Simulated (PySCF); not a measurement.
**Computed properties of Si(F)3(Me) (CH3F3Si), SMILES C[Si](F)(F)F**

Si(F)3(Me) (CH₃F₃Si), SMILES F[Si](F)(F)C. The structure is a stationary point at ωB97X-D3(BJ)/def2-SVP. One conformer was computed; it need not be the lowest. All values are computed for the isolated molecule unless a solvent is named; none is compared with measurement here.

**Structure.** The optimised structure has C3v symmetry. All 18 harmonic modes at ωB97X-D3(BJ)/def2-SVP (PySCF) are real, so it is a minimum. With heavy atoms numbered as in [CH3:1][Si:2]([F:3])([F:4])[F:5], the shortest bond between them is Si2–F5 at 1.608 Å and the longest C1–Si2 at 1.835 Å.

**Vibrations.** The strongest infrared lines (harmonic, unscaled, degenerate partners summed) lie at 997 cm⁻¹ (442 km/mol, Si 50 %, F 44 %), 907 cm⁻¹ (184 km/mol, Si 45 %, F 41 %), 373 cm⁻¹ (72 km/mol, F 58 %, Si 21 %, C 16 %). The softest mode is at 115 cm⁻¹ and the zero-point energy is 29.1 kcal/mol.

**Electronic structure.** CAM-B3LYP/def2-TZVP (PySCF) places the frontier levels at -12.00 and 1.52 eV, a gap of 13.52 eV, and gives a dipole moment of 2.61 D and a mean polarisability of 33.1 bohr³.

**Excitations.** TDA-CAM-B3LYP/def2-SVPD (PySCF) has S1 at 9.63 eV (129 nm, f = 0.179, bright); the most intense of the 10 singlets computed lies at 9.63 eV (f = 0.18). Strengths of degenerate partners are summed. T1 (TDA) is at 9.20 eV, 0.43 eV under S1. No vertical singlet excitation falls in the visible range (under 3.1 eV).

**NMR.** GIAO shifts at KT2/pcSseg-1 (PySCF) (non-relativistic, atoms alike by connectivity averaged): ¹³C at -6.2 ppm against TMS; ¹H at 0.6 ppm against TMS; ²⁹Si at -36.8 ppm against TMS; ¹⁹F at -168.6 ppm against CFCl3.
